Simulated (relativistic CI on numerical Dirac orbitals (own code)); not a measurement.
**Bh⁸⁷⁺: what numerical and physical settings do to a radial Dirac CI calculation**

Reference input:

```
atom Bh  Z=107  charge=87  electrons=20
nucleus A=270  rms_radius_fm=5.9733
hamiltonian dirac-coulomb  breit=on  qed=on  c_scale=1
orbitals kli  potential=per-configuration
slater_scale 1
correlation none
mixing on
grid step=0.0125 r_max=2
scf mixing=0.4 start=green max_iterations=150 tolerance=2e-08 node_fill=0.05
configurations
  [Ar] 3d2
  [Ne] 3s2 3p5 3d3
  [Ne] 3s 3p6 3d3
end
```

Computed lowest total energy -31747.64494 Ha, first excitation 339066.7 cm⁻¹, 27 SCF steps. Runs with settings changed; * marks those that are bad on purpose:

```csv
Changed,Outcome,Lowest level,ΔE (Ha),First excitation (cm⁻¹),SCF steps,Message
"node fill of the KLI weights 0.2, start potential previous, iteration limit 30",converged,3s²3p⁶3d² ³F2,-0.0444,338816.7,21,
nuclear radius 5.376 fm,converged,3s²3p⁶3d² ³F2,-10.8,339062.4,27,
grid step 0.006,converged,3s²3p⁶3d² ³F2,-0.000218,339066.7,26,
SCF tolerance 1e-06,converged,3s²3p⁶3d² ³F2,1.77e-08,339066.7,24,
SCF mixing 1.3 *,converged,3s²3p⁶3d² ³F2,-7.09e-09,339066.7,24,
end of the grid at 0.3 bohr *,not converged,,,,9,orbital 2s not found
```
